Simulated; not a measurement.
**Molecular dynamics of K**

Input:

```yaml
crystal:
  lattice:
    - [10.46, 0.0, 0.0]
    - [0.0, 15.69, 0.0]
    - [0.0, 0.0, 20.845]
  atoms:
    - { symbol: K, position: [0.25, 0.16666667, 0.0479731] }
    - { symbol: K, position: [0.75, 0.16666667, 0.0479731] }
    - { symbol: K, position: [0.25, 0.5, 0.0479731] }
    - { symbol: K, position: [0.75, 0.5, 0.0479731] }
    - { symbol: K, position: [0.25, 0.83333333, 0.0479731] }
    - { symbol: K, position: [0.75, 0.83333333, 0.0479731] }
    - { symbol: K, position: [0.0, 0.0, 0.1734229] }
    - { symbol: K, position: [0.5, 0.0, 0.1734229] }
    - { symbol: K, position: [0.0, 0.33333333, 0.1734229] }
    - { symbol: K, position: [0.5, 0.33333333, 0.1734229] }
    - { symbol: K, position: [0.0, 0.66666667, 0.1734229] }
    - { symbol: K, position: [0.5, 0.66666667, 0.1734229] }
    - { symbol: K, position: [0.25, 0.16666667, 0.2988726] }
    - { symbol: K, position: [0.75, 0.16666667, 0.2988726] }
    - { symbol: K, position: [0.25, 0.5, 0.2988726] }
    - { symbol: K, position: [0.75, 0.5, 0.2988726] }
    - { symbol: K, position: [0.25, 0.83333333, 0.2988726] }
    - { symbol: K, position: [0.75, 0.83333333, 0.2988726] }
    - { symbol: K, position: [0.0, 0.0, 0.4243224] }
    - { symbol: K, position: [0.5, 0.0, 0.4243224] }
    - { symbol: K, position: [0.0, 0.33333333, 0.4243224] }
    - { symbol: K, position: [0.5, 0.33333333, 0.4243224] }
    - { symbol: K, position: [0.0, 0.66666667, 0.4243224] }
    - { symbol: K, position: [0.5, 0.66666667, 0.4243224] }
basis:
  ecutwfc: 420.0
kpoints:
  mp_grid: { grid: [2, 1, 1] }
hamiltonian:
  xc: pbe
scf:
  occupations: { method: fermi_dirac, width: 0.1 }
  lower_state_search: "off"
md:
  timestep: 2
  n_steps: 210
  ensemble: nve
  temperature: 1000.0
  initial_velocities: maxwell_boltzmann
  seed: 983555
  constraints: [{ sites: [0, 1, 2, 3, 4, 5] }]
```

Command:

```bash
$ dft run input.yaml --threads 4 --pin off --max-ram 10240MiB --backend cpu --events-out ev --progress --plain --runs-dir out
```

It starts from a relaxed structure.

Output, in part (step lines):

```
md step     0: t =     0.00 fs  T =  1000.0 K  F+E_penalty+E_count = -36904.93555885 eV  E_kin = 2.326680 eV  conserved = -36902.60887887 eV  (8 SCF iters)
md step     1: t =     2.00 fs  T =   999.5 K  F+E_penalty+E_count = -36904.93431127 eV  E_kin = 2.325431 eV  conserved = -36902.60888014 eV  (6 SCF iters)
md step     2: t =     4.00 fs  T =   998.3 K  F+E_penalty+E_count = -36904.93149932 eV  E_kin = 2.322618 eV  conserved = -36902.60888154 eV  (6 SCF iters)
md step     3: t =     6.00 fs  T =   996.4 K  F+E_penalty+E_count = -36904.92711396 eV  E_kin = 2.318231 eV  conserved = -36902.60888285 eV  (6 SCF iters)
md step     4: t =     8.00 fs  T =   993.8 K  F+E_penalty+E_count = -36904.92114837 eV  E_kin = 2.312264 eV  conserved = -36902.60888403 eV  (6 SCF iters)
md step     5: t =    10.00 fs  T =   990.6 K  F+E_penalty+E_count = -36904.91359808 eV  E_kin = 2.304713 eV  conserved = -36902.60888477 eV  (3 SCF iters)
md step     6: t =    12.00 fs  T =   986.6 K  F+E_penalty+E_count = -36904.90446104 eV  E_kin = 2.295576 eV  conserved = -36902.60888497 eV  (2 SCF iters)
md step     7: t =    14.00 fs  T =   982.0 K  F+E_penalty+E_count = -36904.89373776 eV  E_kin = 2.284853 eV  conserved = -36902.60888498 eV  (2 SCF iters)
[... lines left out ...]
md step   210: t =   420.00 fs  T =   459.2 K  F+E_penalty+E_count = -36903.67722978 eV  E_kin = 1.068455 eV  conserved = -36902.60877445 eV  (5 SCF iters)
```

The steps, from the saved trajectory:

```
time (fs)  T (K)  potential energy less start (eV)  conserved less start (meV/atom)
        0   1000                             0.000                             0.00
       14    982                             0.042                             0.00
       28    931                             0.161                             0.00
       42    849                             0.351                             0.00
       56    743                             0.597                             0.00
       70    625                             0.872                             0.00
       84    511                             1.138                             0.01
       98    418                             1.354                             0.01
      112    360                             1.490                             0.01
      126    341                             1.535                             0.01
      140    354                             1.503                             0.01
      154    389                             1.421                             0.00
      168    434                             1.317                             0.00
      182    478                             1.216                             0.00
      196    515                             1.128                             0.00
      210    544                             1.062                             0.00
      224    562                             1.018                             0.00
      238    572                             0.996                             0.00
      252    573                             0.993                             0.00
      266    567                             1.008                             0.00
      280    555                             1.035                             0.00
      294    540                             1.070                             0.00
      308    525                             1.106                             0.00
      322    511                             1.138                             0.00
      336    500                             1.164                             0.00
      350    491                             1.184                             0.00
      364    484                             1.201                             0.00
      378    477                             1.217                             0.00
      392    470                             1.232                             0.00
      406    464                             1.247                             0.00
      420    459                             1.258                             0.00
```

All steps were run. The conserved energy stayed within 0.0084 meV per atom of its start (net change 0.0044 meV per atom), so the integration is sound. Over the second half the temperature averaged 0.52 of the 1000 K drawn at the start: a run that starts near a minimum puts about half its kinetic energy into the potential. A run of 0.42 ps of so small a system gives no equilibrium averages. Limits of this set-up: coarse k mesh, thin slab, slab without dipole correction.

Mean squared displacements from the first frame to the last: K 1.69 Å².

Last frame:

```xyz
24
Lattice="10.4600 0.0000 0.0000 0.0000 15.6900 0.0000 0.0000 0.0000 20.8450" Properties=species:S:1:pos:R:3
K 2.615 2.615 1.000
K 7.845 2.615 1.000
K 2.615 7.845 1.000
K 7.845 7.845 1.000
K 2.615 13.075 1.000
K 7.845 13.075 1.000
K 0.187 -0.305 4.297
K 4.574 -0.138 3.268
K 0.550 5.618 3.854
K 5.278 5.668 3.552
K -0.328 9.918 4.164
K 5.270 9.999 3.354
K 3.684 2.272 6.138
K 8.015 2.130 6.102
K 2.927 8.080 7.144
K 7.457 6.287 7.239
K 2.424 13.235 7.167
K 7.372 13.473 6.708
K 0.178 0.383 9.121
K 3.880 -0.413 10.857
K 1.562 4.714 9.140
K 7.448 2.664 11.035
K -0.497 10.159 9.199
K 4.495 11.227 10.590
```

Time of the run: 24 min on 4 threads of AMD EPYC 7R13 Processor (Zen 3), with other jobs on the host, peak memory 4.9 GiB.
